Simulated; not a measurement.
What each rung costs, and what it gives

Saddle point of CH$_{11}$NOSi$_{2}$, singlet (Si₂H₆O ([SiH3][O][SiH3]) + CH₅N ([CH3][NH2]) → CH₉NOSi₂ ([CH3][NH][SiH2][O][SiH3]) + H₂; bonds formed: Si1–N8, H2–H7; bonds broken: Si1–H2, H7–N8), PBE0-D4/def2-TZVP structure:

Si1  (-0.795, 0.498, 0.350)
H2  (1.153, 0.759, -0.009)
O3  (-0.960, 1.088, -1.165)
Si4  (0.245, 1.706, -2.125)
H5  (-0.459, 1.326, 1.530)
H6  (-2.189, 0.020, 0.624)
H7  (0.972, -0.400, 0.179)
N8  (0.084, -1.136, 0.439)
C9  (0.099, -1.829, 1.726)
H10  (1.190, 0.653, -2.577)
H11  (0.972, 2.839, -1.503)
H12  (-0.481, 2.213, -3.321)
H13  (-0.162, -1.745, -0.336)
H14  (0.609, -1.198, 2.456)
H15  (0.639, -2.773, 1.651)
H16  (-0.916, -2.023, 2.081)
(Å)

Barriers are electronic and count from the start structure reached by relaxing down the imaginary mode.

Computed with an electronic-structure code (basis: as named in each row); correlated methods freeze the cores. B3LYP uses VWN-RPA correlation. Extrapolation: Hartree–Fock as exp(−7.88 √X), correlation as X^−2.97.

Times are rough, for one single point on 8 threads of a shared host (Intel Xeon).

The estimate by CCSD(T) at an estimated basis limit (MP2 extrapolated from triple and quadruple zeta, plus CCSD(T) − MP2 in triple zeta) is 1.812 eV.

| method | basis | time (s) | barrier (eV) | method less estimate |
| --- | --- | --- | --- | --- |
| HF | STO-3G | 1 | 3.267 | 1.455 |
| PBE-D4 | STO-3G | 2 | 1.732 | -0.080 |
| SPW92 | def2-SVP | 3 | 1.288 | -0.524 |
| B3LYP-D4 | 6-31G | 3 | 2.056 | 0.244 |
| PBE-D4 | def2-SVP | 3 | 1.539 | -0.273 |
| PBE0-D4 | def2-SVP | 4 | 1.692 | -0.120 |
| SPW92 | def2-TZVPP | 6 | 1.273 | -0.539 |
| BLYP-D4 | def2-TZVPP | 6 | 1.635 | -0.177 |
| PBE-D4 | def2-TZVPP | 7 | 1.503 | -0.309 |
| BHLYP-D4 | def2-TZVPP | 8 | 1.909 | 0.097 |
| PBE0-D4 | def2-TZVPP | 9 | 1.631 | -0.181 |
| wB97M-V | def2-SVP | 9 | 1.807 | -0.005 |
| CAM-B3LYP-D4 | def2-TZVPP | 10 | 1.797 | -0.014 |
| r2SCAN-D4 | def2-TZVPP | 10 | 1.612 | -0.200 |
| B3LYP-D4 | def2-TZVPP | 10 | 1.739 | -0.072 |
| r2SCAN0-D4 | def2-TZVPP | 13 | 1.700 | -0.112 |
| B2PLYP | def2-TZVPP | 14 | 1.851 | 0.040 |
| RPA on PBE | def2-TZVPP | 14 | 1.870 | 0.058 |
| wB97M-V | def2-TZVPP | 15 | 1.769 | -0.043 |
| B97M-V | def2-TZVPP | 16 | 1.664 | -0.147 |
| wB97X-V | def2-TZVPP | 16 | 1.810 | -0.002 |
| PBE-QIDH | def2-TZVPP | 17 | 1.767 | -0.045 |
| CCSD(T) | def2-SVP | 21 | 2.007 | 0.195 |
| MP2 | def2-QZVPP | 75 | 1.779 | -0.032 |
| CCSD(T) | def2-TZVPP | 380 | 1.840 | 0.028 |

All methods are single points on the PBE0-D4 structures.

No T1 diagnostic of these runs exceeds 0.012.

Labels in which every atom is bracketed show which atoms are joined, not bond orders.
